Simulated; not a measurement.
MoCpCl2(py) (C10H10Cl2MoN), relaxed as a doublet with UKS r2SCAN-D4/def2-SVP, starting from the r2SCAN-D4/def2-SVP geometry of the neutral quartet. Force threshold 0.03 eV/Å.

In the def2 sets Mo takes a core potential; there is no spin–orbit coupling. At r2SCAN-D4/def2-SVP a quartet of charge 0 lies 0.38 eV below the doublet, each at its own geometry.

Start:

```
atom   x (Å)   y (Å)   z (Å)
 Mo1  -0.818  -1.078   0.390
  C2   1.427  -1.464   0.900
  C3   0.889  -2.678   0.385
  C4  -0.130  -3.123   1.289
  C5  -0.208  -2.184   2.357
  C6   0.757  -1.157   2.129
  H7   2.215  -0.868   0.437
  H8   1.179  -3.170  -0.544
  H9  -0.753  -4.009   1.164
 H10  -0.914  -2.220   3.187
 H11   0.946  -0.298   2.774
Cl12  -2.738  -0.095   1.400
Cl13  -1.854  -1.878  -1.602
 N14  -0.419   0.822  -0.615
 C15   0.002   0.854  -1.899
 C16   0.392   2.037  -2.520
 C17   0.343   3.233  -1.799
 C18  -0.112   3.200  -0.478
 C19  -0.489   1.980   0.077
 H20  -0.010  -0.106  -2.425
 H21   0.722   2.013  -3.561
 H22   0.645   4.177  -2.262
 H23  -0.186   4.110   0.122
 H24  -0.885   1.902   1.094
```

| step | energy (eV) | largest force component (eV/Å) | SCF passes |
| --- | --- | --- | --- |
| 1 | -38903.5604 | 0.420 | 65 |
| 2 | -38903.6345 | 0.262 | 46 |
| 3 | -38903.6543 | 0.180 | 44 |
| 4 | -38903.6634 | 0.092 | 38 |
| 5 | -38903.6666 | 0.063 | 36 |
| 6 | -38903.6698 | 0.058 | 36 |
| 7 | -38903.6727 | 0.067 | 36 |
| 8 | -38903.6761 | 0.137 | 35 |
| 9 | -38903.6799 | 0.121 | 40 |
| 10 | -38903.6852 | 0.161 | 44 |
| 11 | -38903.6902 | 0.147 | 43 |
| 12 | -38903.6953 | 0.125 | 45 |
| 13 | -38903.6988 | 0.103 | 38 |
| 14 | -38903.7012 | 0.046 | 44 |
| 15 | -38903.7019 | 0.030 | 41 |

Force components are those of the run's own axes.

End:

Cartesian coordinates in Å:
```
Mo -0.784 -1.266 0.129
C 1.320 -1.555 0.578
C 0.697 -2.865 0.519
C -0.193 -3.005 1.633
C -0.153 -1.797 2.365
C 0.759 -0.898 1.742
H 2.146 -1.189 -0.033
H 0.883 -3.623 -0.242
H -0.828 -3.864 1.850
H -0.792 -1.554 3.214
H 1.009 0.102 2.096
Cl -2.695 -0.318 1.177
Cl -1.192 -2.099 -2.024
N -0.470 0.710 -0.698
C -0.009 0.921 -1.955
C 0.397 2.171 -2.405
C 0.348 3.265 -1.534
C -0.136 3.055 -0.244
C -0.551 1.779 0.133
H 0.020 0.041 -2.600
H 0.753 2.276 -3.433
H 0.674 4.256 -1.859
H -0.213 3.873 0.477
H -0.989 1.585 1.114
```

By distances, no bond broke or formed. The bond that changes most is Mo1–C2, from 2.33 to 2.17 Å (atoms count from 1).

No frequencies were taken in this run, so the end may be a saddle point.

Hardware: 2 threads of AMD EPYC 7R13 on a shared host and a share (18 GiB) of an NVIDIA H100 80GB HBM3. Wall time 73 s, peak host memory 1 GiB.
